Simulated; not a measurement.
```xyz
10

O    -1.378   -1.484    0.768
C    -0.408   -0.620    0.451
S     1.234   -1.189    0.622
B    -0.712    0.794    0.096
Si    0.623    1.709   -0.847
H    -1.012   -2.287    1.158
H     1.048   -2.440    0.137
H    -1.786    1.270    0.314
H     1.874    1.125   -1.393
H     0.518    3.121   -1.305
```

Charge 0, multiplicity 1. The bonds changed during the relaxation, so this is another structure than the one it started from.

Q: List the PBE0/def2-TZVPP orbital energies in eV. (An estimate is asked.)

A: Computed: Occupied: -2423.33, -1802.66, -524.44, -281.06, -218.64, -183.17, -162.49, -162.39, -162.28, -145.02, -99.76, -99.63, -99.57, -30.75, -22.28, -18.77, -15.73, -14.55, -13.61, -12.33, -12.08, -10.49, -10.09, -9.26, -8.57, -8.10, -5.92. Lowest empty: -2.60, -0.27, 0.74, 1.04, 1.21, 1.54, 1.82, 2.14.
